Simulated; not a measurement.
CH$_{5}$BClFSn (`[CH3][SnH]([F])[BH]Cl`). Charge 0, multiplicity 1. Sn: def2 effective core potential.

Z-matrix (Å, degrees):
```
C
Sn 1 2.132
H 1 1.091 2 110.2
H 1 1.090 2 109.1 3 -120.1
H 1 1.090 2 109.5 3 120.3
F 2 1.939 1 103.6 3 -178.4
B 2 2.255 1 116.3 3 -63.4
H 2 1.712 1 111.8 3 70.7
Cl 7 1.736 2 119.4 1 62.0
H 7 1.191 2 123.6 1 -117.6
```

Question: List the harmonic frequencies (cm⁻¹, unscaled) at PBE0-D4/def2-TZVP. (An estimate is asked.)

Answer: The calculation gave: 32, 66, 80, 125, 153, 178, 477, 503, 543, 568, 599, 694, 760, 787, 855, 1028, 1224, 1448, 1452, 1922, 2656, 3069, 3166, 3174.

Question: Is this a minimum?

Answer: Yes, all 24 modes are real.

Question: Give the ideal-gas thermochemistry at 298.15 K and 1 bar (rigid rotor, harmonic oscillator; point group C1, symmetry number 1).

Answer: Zero-point energy 152.9 kJ/mol; H(298) − E = 178.0 kJ/mol; entropy 403.5 J/(mol·K), of which translation 175.0, rotation 120.2, vibration 108.3; G(298) − E = 57.6 kJ/mol. Modes under 100 cm⁻¹ are hindered rotations or soft bends, so the harmonic entropy is rough.

Wall-clock times of runs on this molecule (10 atoms): PBE0-D4/def2-TZVP relaxation, 58 s; PBE0-D4/def2-TZVP vibrational analysis, 2.9 min. They ran on 4 threads of Arm Neoverse V1. The hosts were shared, and the program was a development build.
